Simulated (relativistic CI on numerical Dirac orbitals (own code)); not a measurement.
## Md23+: sensitivity of the levels to the model

Base calculation: Dirac-Coulomb-Breit CI, separate exchange-only KLI orbitals for each configuration, QED by a radiative potential, unscaled Slater integrals.

Configurations in the expansion (outside the closed core [Kr] 4d10 4f14): 5s2 5p6 5d10, 5s2 5p6 5d9 5f, 5s2 5p6 5d9 6s, 5s2 5p6 5d9 5g, 5s2 5p5 5d10 5f, 5s2 5p6 5d9 6p, 5s2 5p6 5d9 6d, 5s2 5p5 5d10 5g, 5s 5p6 5d10 5f. Double excitations out of closed p, d and f shells are left out; levels of such configurations are missing from the list, as are those of other unlisted configurations, and high levels can miss mixing partners.

Variants: (1) non-relativistic limit. Shifts of the energy above 5s2 5p6 5d10 1S_0, in cm⁻¹, for the lowest level and the first level of each name with at least 55 % of one term (blank where a level changes its place among those of its configuration and J or its character, or is not in the variant):

```tsv
Level	Base	Δ(1)
5s2 5p6 5d10 1S_0	0	0
5s2 5p6 5d9 6s 3D_3	1169748	+520821
5s2 5p6 5d9 5f 3P°_0	1176209	+4609
5s2 5p6 5d9 5f 3P°_1	1190620	-9802
5s2 5p6 5d9 5f 3H°_5	1213577	-6369
5s2 5p6 5d9 5f 3F°_3	1230200	-1856
5s2 5p6 5d9 5f 3H°_6	1232949	-25742
5s2 5p6 5d9 5f 3F°_4	1259451	-31107
5s2 5p6 5d9 5f 3G°_5	1269257	
5s2 5p6 5d9 5f 3D°_1	1299245	-69404
5s2 5p6 5d9 6s 3D_1	1316396	+374172
5s2 5p6 5d9 5f 3H°_4	1354636	
5s2 5p6 5d9 5f 3G°_3	1391821	-144178
5s2 5p6 5d9 6p 3F°_2	1612063	+312455
```

At this charge energies of transitions that change n are usually good to better than 1 %, and those within a shell (Δn = 0) to a few per cent.

Ionisation energy from the two ground configurations alone: base 658.285 eV. The NIST ASD value (theoretical) is 659 eV.

LS names give the leading component of a level, which can be under half, so a name can repeat, a term be missing and a line seem to break the LS rules.

Of two timed runs behind this, the shorter took 0.71 s of wall time and the longer 1.1 s, on one thread of Intel Xeon Platinum 8375C (Ice Lake). The hosts were shared with other jobs, which can slow a run.
